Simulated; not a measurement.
H2Si2 (SMILES [Si]=[SiH2]): geometry of the low-spin state from B3LYP-D3(BJ)/def2-TZVP.
(charge 0, multiplicity 1):
```xyz
4

Si     1.2270    -0.0580     0.0111
Si    -0.9703     0.0458    -0.0087
H     -1.8550    -1.1448    -0.0110
H     -1.7388     1.3146    -0.0214
```
The high-spin state stands at its own minimum; R- takes a restricted low-spin state.

Codes used: the program.

The gap E(multiplicity 1) − E(multiplicity 3) (kcal/mol) and the share of exact exchange:

```csv
functional,exact exchange (%),value
R-PBE/def2-TZVPP,0,-5.47
R-PBE0/def2-TZVPP,25,-3.40
R-B3LYP/def2-TZVPP,20,-6.61
R-BHLYP/def2-TZVPP,50,-4.44
R-r2SCAN/def2-TZVPP,0,-2.21
```

Task: Take the value as linear in the share of exact exchange along PBE and PBE0. Give the slope, say whether the sign turns, and set the other functionals against that line.

Result: 
Slope: (-3.40 − (-5.47))/2.5 = 0.83 kcal/mol for each 10 %. The line crosses zero at 66 %, where the sign would turn. At 50 % it gives -1.3 kcal/mol. From B3LYP to BHLYP the slope is (-4.44 − (-6.61))/3 = 0.72 for each 10 %. BHLYP, at 50 %, lies -3.1 from the PBE line. B3LYP, at 20 %, lies -2.8 from the PBE line. r2SCAN, with none, stands 3.3 from PBE.
